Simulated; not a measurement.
Rn49+, configuration [Kr] 4d1. Method: scalar-relativistic Kohn-Sham, LDA (Slater exchange, VWN5 correlation), spin-polarised, spherical densities, finite nucleus; open shells are filled with parallel spins first (spin-orbit coupling, left out, can overturn this in heavy ions); Fermi nuclear charge, rms radius 5.6915 fm; computed with a radial shooting solver on a logarithmic mesh with Libxc functionals.

Normalised radial functions P(r) = r R(r), r in bohr:

r,3d down,4s up,4s down
0.002165,0.0006,0.4332,0.4332
0.002442,0.0008,0.4614,0.4613
0.002753,0.0011,0.4892,0.4891
0.003104,0.0016,0.5161,0.5160
0.0035,0.0022,0.5412,0.5412
0.003914,0.0029,0.5623,0.5623
0.004413,0.0040,0.5813,0.5813
0.004976,0.0055,0.5952,0.5952
0.00561,0.0075,0.6025,0.6025
0.006326,0.0103,0.6014,0.6014
0.007132,0.0141,0.5900,0.5899
0.008042,0.0193,0.5661,0.5661
0.009067,0.0263,0.5277,0.5277
0.01022,0.0358,0.4727,0.4727
0.01153,0.0486,0.3992,0.3992
0.013,0.0657,0.3060,0.3060
0.01454,0.0867,0.2008,0.2007
0.01639,0.1161,0.0691,0.0690
0.01848,0.1548,-0.0800,-0.0800
0.02083,0.2049,-0.2422,-0.2422
0.02349,0.2694,-0.4105,-0.4105
0.02649,0.3513,-0.5753,-0.5753
0.02986,0.4539,-0.7241,-0.7240
0.03367,0.5804,-0.8415,-0.8414
0.03796,0.7335,-0.9106,-0.9105
0.0428,0.9149,-0.9141,-0.9140
0.04788,1.1098,-0.8451,-0.8449
0.05398,1.3435,-0.6842,-0.6841
0.06086,1.5970,-0.4325,-0.4324
0.06862,1.8604,-0.1013,-0.1012
0.07737,2.1188,0.2826,0.2827
0.08724,2.3533,0.6763,0.6764
0.09836,2.5419,1.0230,1.0231
0.1109,2.6620,1.2589,1.2589
0.125,2.6935,1.3238,1.3236
0.141,2.6235,1.1754,1.1750
0.159,2.4492,0.8035,0.8029
0.1778,2.2016,0.2824,0.2817
0.2005,1.8672,-0.3913,-0.3922
0.226,1.4939,-1.0781,-1.0789
0.2548,1.1198,-1.6573,-1.6578
0.2873,0.7803,-2.0258,-2.0259
0.324,0.5010,-2.1277,-2.1273
0.3653,0.2933,-1.9709,-1.9704
0.4118,0.1549,-1.6237,-1.6234
0.4643,0.0727,-1.1896,-1.1898
0.5236,0.0300,-0.7713,-0.7717
0.5856,0.0115,-0.4574,-0.4579
0.6603,0.0035,-0.2279,-0.2283
0.7444,0.0009,-0.0971,-0.0974
0.8394,0.0002,-0.0349,-0.0350
0.9464,0.0000,-0.0103,-0.0104
1.067,0.0000,-0.0025,-0.0025

3d down: eigenvalue -5344.0 eV, 0 radial nodes, <r> = 0.148 bohr, 90 % of the charge inside 0.227 bohr. 4s up: eigenvalue -3192.7 eV, 3 radial nodes at r = 0.0174, 0.0709, 0.187 bohr, <r> = 0.324 bohr, 90 % of the charge inside 0.458 bohr. 4s down: eigenvalue -3189.1 eV, 3 radial nodes at r = 0.0174, 0.0709, 0.187 bohr, <r> = 0.324 bohr, 90 % of the charge inside 0.458 bohr.

Timing: the calculation behind this took 0.19 s of wall time on one thread (processor not recorded).
